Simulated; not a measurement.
The numbers below are computed, except where a source is named.
Rn3+, configuration [Hg] 6p3.

Level of theory: scalar-relativistic Kohn-Sham, BLYP, spin-polarised, spherical densities, point nucleus; open shells are filled with parallel spins first (spin-orbit coupling, left out, can overturn this in heavy ions) (a radial shooting solver on a logarithmic mesh with Libxc functionals).

Energy parts (eV):
part                       energy
total                  -640978.91
kinetic                 735704.97
electron-nucleus      -1606217.63
Hartree                 240955.30
exchange-correlation    -11421.55

Orbitals (lengths in bohr, moments of r in powers of bohr; <r^-3> diverges for s and p1/2):
orbital	occ.	eigenvalue (eV)	<r^-3>	<1/r>	<r>
1s up	1	-98693.21	-	109.5	0.01503
1s down	1	-98693.12	-	109.5	0.01503
2s up	1	-17997.18	-	25.75	0.06321
2s down	1	-17997.14	-	25.75	0.06321
2p up	3	-15258.84	35880	22.18	0.05800
2p down	3	-15258.78	35880	22.18	0.05800
3s up	1	-4437.177	-	9.526	0.1631
3s down	1	-4437.125	-	9.526	0.1631
3p up	3	-3663.297	8477	8.506	0.1660
3p down	3	-3663.239	8477	8.506	0.1660
3d up	5	-2923.629	995.3	7.949	0.1506
3d down	5	-2923.575	995.3	7.949	0.1506
4s up	1	-1081.340	-	4.127	0.3565
4s down	1	-1081.253	-	4.127	0.3565
4p up	3	-828.0891	2143	3.679	0.3817
4p down	3	-827.9974	2143	3.680	0.3817
4d up	5	-550.4610	225.5	3.317	0.3988
4d down	5	-550.3592	225.5	3.318	0.3988
4f up	7	-247.8464	47.99	2.951	0.4071
4f down	7	-247.7347	48.00	2.951	0.4071
5s up	1	-232.7924	-	1.794	0.7681
5s down	1	-232.5512	-	1.793	0.7681
5p up	3	-158.7945	447.7	1.545	0.8701
5p down	3	-158.5528	447.9	1.546	0.8694
5d up	5	-77.1641	34.68	1.224	1.073
5d down	5	-76.7056	35.04	1.230	1.066
6s up	1	-51.5782	-	0.7269	1.779
6s down	1	-49.7092	-	0.7341	1.770
6p up	3	-35.3112	65.63	0.5898	2.157
6p down	0	-33.2787	65.24	0.5863	2.178

The highest occupied level is 6p up at -35.311 eV. The density falls to 0.001 e/bohr^3 at r = 3.77 bohr. Spin moment in Bohr magnetons: 3. For comparison, the ionisation energy in NIST's Atomic Spectra Database is 37 eV (theoretical). In exact Kohn-Sham theory the highest level is minus the ionisation energy, but local and semilocal functionals leave it too shallow, through self-interaction and a potential that decays too fast; potentials with the right tail come closer. Summed over all electrons, <r^2> = 48.51 bohr^2, which gives a Langevin (diamagnetic) susceptibility term of -38.4 x 10^-6 cm^3/mol.

The run behind this took 0.43 s on one thread (processor not recorded).
